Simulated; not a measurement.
Geometry optimisation, DFT PBEsol, scalar-relativistic, plane waves, PAW.

Input:

```yaml
crystal:
  lattice:
    - [7.53, 0.0, 0.0]
    - [-3.765, 6.521171, 0.0]
    - [0.0, 0.0, 12.0]
  atoms:
    - { symbol: B, position: [0.0, 0.0, 0.0833333] }
    - { symbol: "N", position: [0.2222222, 0.1111111, 0.0833333] }
    - { symbol: B, position: [0.0, 0.3333333, 0.0833333] }
    - { symbol: "N", position: [0.2222222, 0.4444444, 0.0833333] }
    - { symbol: B, position: [0.0, 0.6666667, 0.0833333] }
    - { symbol: "N", position: [0.2222222, 0.7777778, 0.0833333] }
    - { symbol: B, position: [0.3333333, 0.0, 0.0833333] }
    - { symbol: "N", position: [0.5555556, 0.1111111, 0.0833333] }
    - { symbol: B, position: [0.3333333, 0.3333333, 0.0833333] }
    - { symbol: "N", position: [0.5555556, 0.4444444, 0.0833333] }
    - { symbol: B, position: [0.3333333, 0.6666667, 0.0833333] }
    - { symbol: "N", position: [0.5555556, 0.7777778, 0.0833333] }
    - { symbol: B, position: [0.6666667, 0.0, 0.0833333] }
    - { symbol: "N", position: [0.8888889, 0.1111111, 0.0833333] }
    - { symbol: B, position: [0.6666667, 0.3333333, 0.0833333] }
    - { symbol: "N", position: [0.8888889, 0.4444444, 0.0833333] }
    - { symbol: B, position: [0.6666667, 0.6666667, 0.0833333] }
    - { symbol: "N", position: [0.8888889, 0.7777778, 0.0833333] }
    - { symbol: Ge, position: [0.1825871, 0.486148, 0.3075] }
    - { symbol: H, position: [0.3851138, 0.6645469, 0.2650425] }
    - { symbol: H, position: [0.0043581, 0.5102784, 0.2650425] }
    - { symbol: H, position: [0.1585042, 0.2838077, 0.2650425] }
    - { symbol: H, position: [0.1825871, 0.486148, 0.435] }
basis:
  ecutwfc: 420.0
kpoints:
  mp_grid: { grid: [2, 2, 1] }
hamiltonian:
  xc: pbesol
  pseudopotentials: { kind: paw, paw: { folder: soft_1 } }
scf:
  occupations: { method: gaussian, width: 0.02 }
  lower_state_search: "off"
relax:
  f_tol: 0.03
  max_steps: 60
  adjacent_minimum: "off"
output:
  write_density: true
  write_potential: true
  elf: true
  volumetric_format: npy
```

Command:

```bash
$ dft run input.yaml --threads 1 --pin off --max-ram 3072MiB --backend cpu --events-out ev --progress --plain --runs-dir out
```

Problem. Where does it end, and by what steps?

Solution. The forces met the threshold. The force dipped under the threshold on the way, but the program's further checks kept it going. Limits of this set-up: slab without dipole correction, no dispersion correction for a molecule that may bind weakly, PAW files made for another functional. After 9 steps the energy has fallen by 0.597 eV; H22 moved furthest, 0.87 Å.

| step | energy less start (eV) | largest force component (eV/Å) | accepted |
| --- | --- | --- | --- |
| 0 | 0.0000 | 0.974 | yes |
| 1 | -0.3767 | 0.227 | yes |
| 2 | -0.5130 | 0.213 | yes |
| 3 | -0.5795 | 0.134 | yes |
| 4 | -0.5933 | 0.128 | yes |
| 5 | -0.5959 | 0.006 | yes |
| 6 | -0.5959 | 0.006 | yes |
| 7 | -0.5967 | 0.013 | yes |
| 8 | -0.5970 | 0.009 | yes |
| 9 | -0.5973 | 0.004 | yes |

```xyz
23
Lattice="7.5300 0.0000 0.0000 -3.7650 6.5212 0.0000 0.0000 0.0000 12.0000" Properties=species:S:1:pos:R:3
B -0.069 0.034 0.802
N 1.186 0.759 0.801
B -1.325 2.208 0.801
N -0.069 2.932 0.803
B -2.579 4.382 0.800
N -1.324 5.106 0.801
B 2.441 0.034 0.801
N 3.696 0.759 0.800
B 1.187 2.207 0.802
N 2.441 2.932 0.801
B -0.069 4.382 0.801
N 1.186 5.106 0.799
B 4.951 0.034 0.800
N 6.206 0.759 0.801
B 3.696 2.208 0.800
N 4.951 2.932 0.797
B 2.441 4.382 0.801
N 3.696 5.106 0.801
Ge -0.207 3.048 4.408
H 0.702 4.168 3.894
H -1.606 3.208 3.804
H 0.373 1.690 4.000
H -0.299 3.125 5.935
```

Run time: 110 s on 1 thread of Arm Neoverse V1, with other jobs on the host, peak memory 0.75 GiB.
